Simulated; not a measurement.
Ionisation ladder of nickel, from Ni to Ni10+. Each ion is in the ground configuration listed by NIST, and IE = E(next ion) - E(this ion). All-electron calculation, scalar-relativistic Kohn-Sham, r2SCAN, spin-polarised, spherical densities, finite nucleus; open shells are filled with parallel spins first; meta-GGA in the generalised Kohn-Sham scheme; Fermi nuclear charge, rms radius 3.7757 fm. Program: a radial shooting solver on a logarithmic mesh with Libxc functionals.

species  configuration  E (hartree)  IE, Delta-SCF (eV)  IE, NIST (eV)       kind  error (eV)
Ni        [Ar] 3d8 4s2  -1520.80069               6.992          7.640       exp.      -0.648
Ni+           [Ar] 3d9  -1520.54375              19.293         18.169       exp.      +1.124
Ni2+          [Ar] 3d8  -1519.83475              35.500          35.19       exp.      +0.313
Ni3+          [Ar] 3d7  -1518.53015              54.333           54.9  semi-emp.      -0.587
Ni4+          [Ar] 3d6  -1516.53346              75.237           76.1  semi-emp.      -0.823
Ni5+          [Ar] 3d5  -1513.76856              108.45            108  semi-emp.        +0.4
Ni6+          [Ar] 3d4  -1509.78311              134.88            132     theory        +2.9
Ni7+          [Ar] 3d3  -1504.82648              162.94            162     theory        +0.9
Ni8+          [Ar] 3d2  -1498.83845              192.51          193.2  semi-emp.        -0.7
Ni9+          [Ar] 3d1  -1491.76401              223.40          224.7  semi-emp.        -1.3
Ni10+             [Ar]  -1483.55408              321.57            320  semi-emp.        +2.1

Reference values: NIST Atomic Spectra Database (exp. = measured, semi-emp. = semi-empirical, theory = theoretical value adopted there). Errors are taken from the NIST values before rounding. The ionisation energy per charge of the ion left behind rises most, in proportion, at Ni+ ([Ar] 3d9), from 6.992 to 9.646 eV. Against the entries that are not theoretical the mean signed error is -0.4 % and the largest -8.5 %. Open shells are spherical and high-spin; term and fine-structure splittings are not resolved.

Cost: 12 timed runs behind this took 0.09 to 2.8 s of wall time each (median 0.11 s), on one thread (processor not recorded).
